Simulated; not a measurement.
Reactions of `O[SiH2][SiH2][SeH]`.

Isolated molecules relaxed with PBE0-D4/def2-TZVP; ΔE leaves out vibrations. CCSD(T)/CBS adds triple-zeta CCSD(T) − MP2 to the extrapolated MP2 energy (def2 sets, frozen cores). This one scheme is used for every species. Functionals use def2-TZVPP. For Se outer-core shells are correlated without core-valence functions, which leaves a few kJ/mol of doubt a bond. Scalar relativity is left out up to krypton. Each species was taken in one conformer, which may not be the lowest. Close contacts that the SMILES don't draw, and that count in the energies: Se···B 2.35 Å in `CBC[SeH]`.

```csv
reaction,ωB97X-V (kcal/mol),CCSD(T)/CBS(def2) (kcal/mol)
`O[SiH2][SiH2][SeH]` + `O=CO` → `O=C(O)[SiH2][SeH]` + `O[SiH3]`,3.9,3.6
`O[SiH2][SiH2][SeH]` + `N[Si](O)(O)O` → `O[SiH2]N[Si](O)(O)O` + `[SiH3][SeH]`,-19.4,-19.6
`O[SiH2][SiH2][SeH]` + `C=[N][AlH2]` → `[AlH2]/[N]=C\[SeH]` + `O[SiH2][SiH3]`,17.4,18.3
`O[SiH2][SiH2][SeH]` + `CBCCO` → `OC[SiH2][SiH2]O` + `CBC[SeH]`,19.3,18.2
`O[SiH2][SiH2][SeH]` + `F[SiH2]F` → `F[SiH](F)[SeH]` + `O[SiH2][SiH3]`,0.7,1.6
`O[SiH2][SiH2][SeH]` + `[SiH3][SiH2]Cl` → `O[SiH2][SiH2][SiH2]Cl` + `[SiH3][SeH]`,0.6,0.6
`O[SiH2][SiH2][SeH]` + `[BH2][AlH][OH]` → `[OH][AlH][BH][SeH]` + `O[SiH2][SiH3]`,-10.2,-11.2
`O[SiH2][SiH2][SeH]` + PH₃ → `P[SeH]` + `O[SiH2][SiH3]`,12.1,12.8
`O[SiH2][SiH2][SeH]` + H₂O → `O[SiH2][SeH]` + `O[SiH3]`,-22.3,-21.7
`O[SiH2][SiH2][SeH]` + `OPO` → `OP(O)[SeH]` + `O[SiH2][SiH3]`,9.7,9.8
```

Largest T1 diagnostic: 0.016, for `O=CO`.

Wall times of runs on species here (3 to 14 atoms): PBE0-D4/def2-TZVPP single point (25 runs), 0.2 to 10 s each on 2 to 4 threads, plus one NVIDIA H100 GPU for one of the runs; PBE0-D4/def2-TZVP vibrational analysis (21 runs), 0.8 s to 3.7 min each on 2 to 4 threads. They ran on various AMD EPYC, Arm Neoverse and Intel Xeon processors (where recorded). Some hosts and some GPUs were shared, and the program was a development build.
